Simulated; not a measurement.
Reaction (substitution at a C–C bond): `CBCC(O)=S` + H₂Te → `OC(=S)[TeH]` + `CBC`

Gas-phase electronic energies from the program, PBE0-D4/def2-TZVP geometries. CBS: MP2 limit from def2 TZ/QZ plus the TZ coupled-cluster correction, frozen cores. Functionals use def2-TZVPP. Elements past krypton have def2 core potentials. For Te outer-core shells are correlated without core-valence functions, which leaves a few kJ/mol of doubt a bond. Each species was taken in one conformer, which may not be the lowest.

Q: Is it downhill or uphill in electronic energy at CCSD(T)/CBS, and by how much? (Estimate.)

A: Computed: Uphill: ΔE = +12.3 kJ/mol.

Q: What do these levels give: PBE-D4, ωB97M-V, B2PLYP, HF/def2-TZVPP, HF/def2-QZVPP, MP2/def2-QZVPP? (An estimate is asked.)

A: The calculation gave: PBE-D4 6.9, ωB97M-V 23.1, B2PLYP 10.6, HF/def2-TZVPP 35.2, HF/def2-QZVPP 34.3, MP2/def2-QZVPP 4.7 kJ/mol.

Largest T1 diagnostic among the species: 0.016.

In def2-TZVPP, CCSD(T) changes the Hartree–Fock value by −16.6 kJ/mol (the triples alone add −4.9 kJ/mol) and MP2 changes it by −26.5 kJ/mol. From PBE to PBE0 (25 % exact exchange), in def2-TZVPP and without D4, ΔE moves by +10.7 kJ/mol.

Wall-clock times of runs on species here (3 to 13 atoms): PBE-D4/def2-TZVPP single point (4 runs), 0.3 to 3.8 s each on 2 to 4 threads; PBE0-D4/def2-TZVP vibrational analysis (3 runs), 1.5 s to 1.9 min each on 2 threads. The processor was Arm Neoverse V1 (where recorded). Some hosts were shared, so the times are rough. The program was a development build.
